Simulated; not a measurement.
Values are calculated unless marked as measured or tabulated.
Species: the rutherfordium ion Rf3+. Configuration: [Rn] 5f14 7s1.

Level of theory: scalar-relativistic Kohn-Sham, revPBE, spin-polarised, spherical densities, point nucleus; open shells are filled with parallel spins first (spin-orbit coupling, left out, can overturn this in heavy ions) (a radial shooting solver on a logarithmic mesh with Libxc functionals).

Energy parts (eV):
total: -1048291.31
kinetic: 1322812.63
electron-nucleus: -2733993.36
Hartree: 379037.91
exchange-correlation: -16148.48

Orbitals (lengths in bohr, moments of r in powers of bohr; r(max) is where P^2 peaks; r(90%) holds 90 % of the orbital's charge):
orbital  occ.  eigenvalue (eV)       <r^4>    r(max)  r(90%)   <1/r>
1s up       1        -158348.9   9.731e-08  0.006308  0.0211   158.3
1s down     1        -158348.9   9.731e-08  0.006308  0.0211   158.3
2s up       1        -31139.78  0.00001247   0.03932  0.0739   37.30
2s down     1        -31139.77  0.00001247   0.03932  0.0739   37.30
2p up       3        -24436.47  0.00001338   0.03521  0.0752   28.35
2p down     3        -24436.47  0.00001338   0.03521  0.0752   28.35
3s up       1        -8178.663   0.0004404    0.1126   0.180   13.49
3s down     1        -8178.657   0.0004404    0.1126   0.180   13.49
3p up       3        -6370.519   0.0005950    0.1191   0.194   11.04
3p down     3        -6370.514   0.0005950    0.1191   0.194   11.04
3d up       5        -5116.797   0.0004699   0.09805   0.184   10.07
3d down     5        -5116.791   0.0004699   0.09805   0.184   10.07
4s up       1        -2249.733    0.008407    0.2497   0.373   5.905
4s down     1        -2249.722    0.008407    0.2497   0.373   5.905
4p up       3        -1663.715     0.01274    0.2740   0.414   4.963
4p down     3        -1663.703     0.01274    0.2740   0.414   4.963
4d up       5        -1185.783     0.01556    0.2764   0.437   4.466
4d down     5        -1185.770     0.01556    0.2764   0.437   4.466
4f up       7        -715.1520     0.01512    0.2350   0.436   4.123
4f down     7        -715.1399     0.01512    0.2350   0.436   4.123
5s up       1        -554.5349      0.1314    0.5041   0.738   2.754
5s down     1        -554.5221      0.1314    0.5041   0.738   2.754
5p up       3        -364.7684      0.2312    0.5696   0.851   2.301
5p down     3        -364.7549      0.2312    0.5696   0.851   2.301
5d up       5        -197.8732      0.4318    0.6319   0.997   1.942
5d down     5        -197.8496      0.4316    0.6318   0.997   1.942
6s up       1        -106.1344       2.957     1.043    1.61   1.179
6s down     1        -106.0501       2.937     1.043    1.61   1.180
6p up       3         -61.3982       7.915     1.277    2.07  0.9008
6p down     3         -61.1473       7.739     1.276    2.05  0.9049
5f up       7         -45.8747       2.119    0.7416    1.46   1.411
5f down     7         -45.8027       2.075    0.7413    1.46   1.414
7s up       1         -28.3688       92.09     2.463    3.82  0.4686
7s down     0         -27.4127       90.26     2.467    3.79  0.4696

The highest occupied level is 7s up at -28.369 eV. Summed over all electrons, <r^2> = 51.15 bohr^2, which gives a Langevin (diamagnetic) susceptibility term of -40.5 x 10^-6 cm^3/mol. The density falls to 0.001 e/bohr^3 at r = 3.79 bohr. Spin moment in Bohr magnetons: 1. For comparison, the ionisation energy in NIST's Atomic Spectra Database is 31.87 eV (theoretical). In exact Kohn-Sham theory the highest level is minus the ionisation energy, but local and semilocal functionals leave it too shallow, through self-interaction and a potential that decays too fast; potentials with the right tail come closer.

Run time: the run behind this took 0.4 s of wall time on one thread (processor not recorded).
